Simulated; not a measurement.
Values are calculated unless marked as measured or tabulated.
Successive ionisation energies (eV) of one element, from differences of total energies of ions in their ground configurations, starting at charge 66: 7851.7, 8021.8, 8192.6, 8364.0, 8535.6, 8757.8, 8935.5, 9113.8, 9292.7, 9471.7, 9958.1, 10109.1, 10257.6, 10453.9, 10607.4, 10758.3, 11070.6, 11228.8, 25984, 26385, 26777, 27310. Code: a radial shooting solver on a logarithmic mesh with Libxc functionals. Model: non-relativistic Kohn-Sham, PBE, spin-polarised, spherical densities, point nucleus; open shells are filled with parallel spins first (spin-orbit coupling, left out, can overturn this in heavy ions); relativity is left out, which matters for an element this heavy. Which element is it?

Answer. Plutonium (Z = 94). The first species listed is Pu66+ in [Ar] 3d10, the last Pu87+ in [He] 2s2 2p3.

Run times: 23 timed runs behind this needed 0.05 to 0.11 s of wall time each (median 0.09 s), on one thread (processor not recorded).
